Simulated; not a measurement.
B3+, 2 electrons, occupied as 1s1.5 2p0.5 (fractional occupations, a model configuration).

Method: Dirac Kohn-Sham, PBE, spin-unpolarised, spherical densities, point nucleus; open shells are shared between the two j in proportion to 2j + 1; computed with a radial shooting solver on a logarithmic mesh with Libxc functionals.

Energy parts (Ry):
part                     energy
total                 -36.55690
kinetic                36.51228
electron-nucleus      -76.90804
Hartree                 8.29179
exchange-correlation   -4.45294

Orbitals (lengths in bohr, moments of r in powers of bohr; r(max) is where P^2 peaks; r(90%) holds 90 % of the orbital's charge):
orbital      occ.  eigenvalue (Ry)     <r>  r(max)   <r^2>  r(90%)
1s1/2         1.5        -18.60264  0.3165  0.2053  0.1351   0.567
2p1/2    0.166667         -3.13124   1.313   1.034   2.090    2.12
2p3/2    0.333333         -3.13033   1.314   1.035   2.091    2.12

The highest occupied level is 2p3/2 at -42.590 eV. The density falls to 0.001 e/bohr^3 at r = 2.34 bohr.

The run behind this took 0.03 s of wall time on one thread of Arm Neoverse V2. The host was shared with other jobs, which can slow a run.
